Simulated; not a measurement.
Species: Cf. Configuration: [Hg] 5f10 6p5.75 7s2 7p0.25 (fractional occupations, a model configuration).

All-electron calculation, Dirac Kohn-Sham, PBE, spin-unpolarised, spherical densities, finite nucleus; open shells fill j = l - 1/2 first; Fermi nuclear charge, rms radius 5.84 fm (estimated from 0.836 A^(1/3) + 0.57 fm). Program: a radial shooting solver on a logarithmic mesh with Libxc functionals.

Energy parts (eV):
total: -900029.27
kinetic: 1142377.70
electron-nucleus: -2360444.43
Hartree: 332710.90
exchange-correlation: -14673.44

Orbitals (lengths in bohr, moments of r in powers of bohr; r(90%) holds 90 % of the orbital's charge):
orbital  occ.  eigenvalue (eV)   <1/r>      <r^2>       <r^4>  r(90%)  small-component weight
1s1/2       2        -135107.6   137.7  0.0002182   1.392e-07  0.0231                1.48e-01
2s1/2       2        -25859.15   35.37   0.003177  0.00001824  0.0814                3.53e-02
2p1/2       2        -25025.99   35.41   0.002152  0.00001018  0.0700                3.55e-02
2p3/2       4        -19760.17   24.53   0.003309  0.00002157  0.0848                2.92e-02
3s1/2       2        -6657.251   12.77    0.02061   0.0006474   0.198                1.22e-02
3p1/2       2        -6268.645   12.70    0.01836   0.0005408   0.190                1.22e-02
3p3/2       4        -5035.348   9.809    0.02440   0.0009324   0.217                1.03e-02
3d3/2       4        -4420.153   9.713    0.01816   0.0005801   0.193                1.02e-02
3d5/2       6        -4179.528   9.171    0.01974   0.0006749   0.201                9.79e-03
4s1/2       2        -1756.689   5.481    0.09429     0.01272   0.414                4.55e-03
4p1/2       2        -1576.437   5.376    0.09317     0.01271   0.414                4.45e-03
4p3/2       4        -1244.776   4.387     0.1192     0.02064   0.467                3.73e-03
4d3/2       4        -958.7334   4.213     0.1167     0.02086   0.471                3.52e-03
4d5/2       6        -899.1983   4.022     0.1247     0.02373   0.486                3.35e-03
4f5/2       6        -522.3654   3.778     0.1142     0.02274   0.482                3.01e-03
4f7/2       8        -506.0505   3.706     0.1179     0.02418   0.489                2.94e-03
5s1/2       2        -400.0360   2.477     0.3898      0.2123   0.832                1.55e-03
5p1/2       2        -326.4530   2.366     0.4169      0.2471   0.866                1.45e-03
5p3/2       4        -242.2634   1.989     0.5342      0.4067   0.980                1.18e-03
5d3/2       4        -134.2623   1.769     0.6534      0.6425    1.10                9.72e-04
5d5/2       6        -121.7569   1.693     0.7025      0.7449    1.14                9.13e-04
6s1/2       2         -56.8572   1.030      1.908       5.271    1.86                3.73e-04
6p1/2       2         -35.2114  0.9106      2.399       8.693    2.11                2.96e-04
6p3/2    3.75         -22.2629  0.7436      3.413       18.07    2.53                2.07e-04
5f5/2       6          -5.8750   1.152      1.735       7.528    1.91                4.59e-04
7s1/2       2          -4.4286  0.3253      16.86       453.5    5.69                3.77e-05
5f7/2       4          -4.2611   1.112      1.918       9.967    2.01                4.32e-04
7p1/2    0.25          -1.5989  0.2362      32.30        1806    8.05                1.84e-05
7p3/2       0          -0.9745  0.1920      48.54        4097    9.87                1.22e-05

The highest occupied level is 7p1/2 at -1.599 eV. The density falls to 0.001 e/bohr^3 at r = 5.17 bohr.

The calculation behind this took 0.21 s of wall time on one thread (processor not recorded).
